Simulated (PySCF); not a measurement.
NICS in one family of compounds.

Definitions: NICS(0) = −σiso at the ring centroid; NICS(1) = −σiso and NICS(1)zz = −σzz at ±1 Å along the ring normal z. Level: GIAO PBE0/pcSseg-1 (PySCF, non-relativistic, gas phase) on the GFN2-xTB geometries, one conformer each. Atom numbers follow the mapped SMILES.

Question: Order these rings by mean NICS(1)zz, lowest (most negative) first (ppm).
A. ring C4–C5–N6–N8–C9 in `[CH3:1][C:2](=[O:3])[c:4]1[cH:5][n:6]([CH3:7])[n:8][c:9]1[SiH3:10]`
B. ring C4–C5–N6–N7–C9 in `[CH3:1][C:2](=[O:3])[c:4]1[cH:5][n:6][n:7]([CH3:8])[c:9]1[CH3:10]`
C. ring C4–C5–N6–N7–C9 in `[CH3:1][C:2](=[O:3])[c:4]1[cH:5][n:6][n:7]([CH3:8])[c:9]1[Cl:10]`
D. ring C4–C5–N6–N8–C9 in `[CH3:1][C:2](=[O:3])[c:4]1[cH:5][n:6]([CH3:7])[n:8][c:9]1[F:10]`

Answer: A (-28.1), B (-26.7), C (-25.6), D (-24.2).

| SMILES | ring | NICS(0) | NICS(1) | NICS(1)zz | HOMA | rms pucker (Å) | ring atoms with four or more neighbours |
| --- | --- | --- | --- | --- | --- | --- | --- |
| CC(=O)c1cn(C)nc1[SiH3] | 5-membered ring with 2 N; formal bonds all aromatic | -11.9 | -11.6 | -28.1 | 0.92 | 0.00 | 0 |
| CC(=O)c1cnn(C)c1C | 5-membered ring with 2 N; formal bonds all aromatic | -12.3 | -11.2 | -26.7 | 0.93 | 0.00 | 0 |
| CC(=O)c1cnn(C)c1Cl | 5-membered ring with 2 N; formal bonds all aromatic | -12.5 | -11.0 | -25.6 | 0.93 | 0.00 | 0 |
| CC(=O)c1cn(C)nc1F | 5-membered ring with 2 N; formal bonds all aromatic | -13.3 | -10.4 | -24.2 | 0.94 | 0.00 | 0 |

NICS(0) gives another order. The isotropic NICS(1) gives the same order. HOMA uses Krygowski's 1993 parameters. NICS(1) and NICS(1)zz are means over the two faces.

Cost: 4 timed runs behind this (PBE0/pcSseg-1 NMR shielding; inputs of 17 to 20 atoms) took 35 s to 3.2 min of wall time each, on one thread of Arm Neoverse N1 or Arm Neoverse V2 (where recorded). Some hosts were shared, so the times are rough.
